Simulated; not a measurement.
CH2AlN2, SMILES `N#[C][Al-][NH2]` (charge -1, multiplicity 3).

Cartesian coordinates (Å):
SMILES: N#[C][Al-][NH2]
```xyz
6

N      2.9215     0.1697    -1.1360
C      1.8613     0.3840    -0.7057
Al     0.1047     0.8449     0.0623
N     -1.2494    -0.3874    -0.1690
H     -2.0303    -0.1418    -0.7606
H     -1.6078    -0.8694     0.6430
```
Charge -1, spin multiplicity 3.

### Question
Give the CASSCF energy and the corrected energy for frozen-core SC-NEVPT2@CASSCF(2e,2o)/aug-cc-pVTZ // PBE0-D3(BJ)/def2-TZVPD.

### Answer

```json
{
  "CASSCF energy": "-389.9403 Ha",
  "corrected_energy": "-390.5626 Ha"
}
```
